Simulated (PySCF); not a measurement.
In(NH2Me)Et3, C₇H₂₀InN.
Structure used (PBE0-D3(BJ)/def2-SVP), in Å, numbered top down from 1:
```xyz
29
C7H20InN angstrom
In    -0.0793   -0.0955   -0.5477
N     -0.1852   -0.0260    1.8639
C      0.4402   -1.1762    2.5062
H     -1.1690    0.0498    2.1219
H      0.2565    0.8454    2.1550
H      0.3981   -1.1437    3.6083
H     -0.0555   -2.0962    2.1650
H      1.4932   -1.2362    2.1975
C      2.1164   -0.1983   -0.6730
C      2.6818    0.1761   -2.0396
H      2.4464   -1.2123   -0.3888
H      2.5220    0.4816    0.0983
H      3.7863    0.1455   -2.0698
H      2.3262   -0.5036   -2.8320
H      2.3840    1.1942   -2.3419
C     -0.9893    1.8842   -0.8706
C     -0.2311    3.0290   -0.2088
H     -2.0376    1.8597   -0.5258
H     -1.0428    2.0476   -1.9607
H     -0.6835    4.0189   -0.4024
H     -0.1898    2.9231    0.8905
H      0.8148    3.0831   -0.5543
C     -1.3326   -1.8896   -0.7695
C     -2.6051   -1.8660    0.0700
H     -0.7298   -2.7839   -0.5361
H     -1.5914   -1.9791   -1.8386
H     -3.2429   -2.7549   -0.0875
H     -2.3906   -1.8347    1.1535
H     -3.2297   -0.9846   -0.1526
```

Method used: PBE0-D3(BJ)/def2-SVP geometry optimisation, gas phase, def2 core potentials past Kr in PySCF 2.14.0.

Task: Which atoms are bound to In1, and at what distances?

Result: 4 atoms: C23 2.200 Å, C9 2.202 Å, C16 2.203 Å, N2 2.415 Å. The nearest atom not counted as bound is H26, at 2.74 Å (others tie with it).

Task: List the angles at In1.

Result: 
```json
{"angle": "C9–In1–C23", "degrees": "121.6", "distance of the outer atoms (Å)": "3.84"}
{"angle": "C16–In1–C23", "degrees": "118.9", "distance of the outer atoms (Å)": "3.79"}
{"angle": "C9–In1–C16", "degrees": "116.5", "distance of the outer atoms (Å)": "3.74"}
{"angle": "N2–In1–C16", "degrees": "95.9", "distance of the outer atoms (Å)": "3.43"}
{"angle": "N2–In1–C9", "degrees": "95.9", "distance of the outer atoms (Å)": "3.43"}
{"angle": "N2–In1–C23", "degrees": "95.7", "distance of the outer atoms (Å)": "3.42"}
```

Task: Describe the arrangement about In1 in numbers.

Result: Angles from 95.7° to 121.6°; τ4 = (360° − α − β)/141° = 0.85 with α and β the two widest (0 for a square, 1 for a tetrahedron).

Task: What are the other bond lengths?

Result: N2–C3 1.458 Å; C9–C10, C16–C17, C23–C24 1.525 Å. (A selection.)

Task: Give some angles away from the centre.

Result: In1–N2–C3 113.5°, In1–C9–C10 114.2°.

Task: What are the rotational constants (commonest isotopes, rigid rotor)?

Result: A = 1014, B = 747.2, C = 706.6 MHz: an asymmetric top.

Point group: C1 (no symmetry element, even within 0.4 Å). Charge 0, singlet. Not checked by PBE0-D3(BJ)/def2-SVP frequencies.

One conformer stands for the species.

Timing: the PBE0-D3(BJ)/def2-SVP geometry optimisation behind this (29 atoms in its input) needed 4.9 min on 2 threads of Intel Xeon 6975P-C, with a peak memory of 1.4 GiB. The host was shared with other jobs.
